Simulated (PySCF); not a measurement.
CH3Cl2FGeO

The system: CH3Cl2FGeO, a small molecule; neutral, singlet. The structure, one conformer, was relaxed in the gas phase by PBE0-D3(BJ)/def2-SVP. No frequency run checks that it is a minimum.

SMILES: FC(Cl)(Cl)[O][GeH3]

Coordinates in Å:
```
C1     -1.303   -0.098   -0.217
O2     -0.118   -0.258   -0.759
Ge3     1.458    0.107    0.101
F4     -2.245   -0.237   -1.142
Cl5    -1.637   -1.313    1.081
Cl6    -1.500    1.550    0.521
H7      1.227   -0.127    1.594
H8      2.405   -0.907   -0.542
H9      1.809    1.556   -0.247
```

Shieldings: GIAO PBE0/pcSseg-2. Shifts are against computed references at the same level: C TMS (σ 184.1 ppm), H TMS (σ 31.24 ppm). Core levels by delta-SCF with SCAN, pcX-2 on the ionised atom and pcseg-1 elsewhere, spin-free X2C (2p3/2 is the spin-free 2p value less a third of a first-order spin-orbit splitting); from the vacuum level, for chosen atoms.

**Question.** Give the NMR and core-level values of the distinct atoms.

**Answer.** 
```
   atoms         bonded to  σ (ppm)  δ (ppm)  core level (eV)
      C1  2 Cl + 1 F + 1 O     42.0    142.1        1s 297.60
      O2        1 C + 1 Ge    159.1        -        1s 539.26
     Ge3         1 O + 3 H   1410.3        -                -
      F4               1 C    172.7        -        1s 693.74
     Cl5               1 C    459.8        -     2p3/2 206.28
     Cl6               1 C    453.2        -     2p3/2 206.32
H7 H8 H9              1 Ge    25.92     5.32                -
```

Values are those of this one static structure, with the three H of a rotating XH3 group averaged; atoms that internal rotation interchanges would show their mean in an NMR spectrum.

**Question.** By CAM-B3LYP/def2-SVPD (TDDFT singlets, Tamm-Dancoff triplets, ionisation by delta-SCF), where does absorption start, and what does vertical ionisation take?

**Answer.** The lowest singlet lies at 6.54 eV (f 0.005), the strongest of the first 6 at 8.03 eV (f 0.039), the lowest triplet at 5.88 eV; vertical ionisation takes 11.21 eV.

Shieldings and excitations lack spin-orbit coupling, which matters at and next to atoms heavier than Zn.

Run times: 3 timed runs behind this (inputs of 9 atoms) took 32 s to 3.3 min of wall time each, on one thread of Arm Neoverse V2. For example: PBE0/pcSseg-2 NMR shielding, 55 s; TDDFT CAM-B3LYP/def2-SVPD, 3.3 min. Each time covers all that its run computed. The hosts were shared with other jobs.
